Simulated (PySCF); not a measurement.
Computed with B3LYP-D3(BJ)/def2-TZVP // BP86-D3(BJ)/def2-SVP (PySCF). Gas-phase values, no solvent. B3LYP has the VWN-RPA correlation part, as in Gaussian. 

Reference species: [Mo(CO)5(CS)] (neutral, multiplicity 1).

- HOMO: -6.92 eV
- LUMO: -2.72 eV

Changed species: [Mo(CO)5(C2H4)] (L = C2H4; the reference has L = CS).

Task: What does the change do to the HOMO and LUMO?

Result: the HOMO rises by 0.32 eV, to -6.60 eV; the LUMO rises by 0.70 eV, to -2.02 eV.
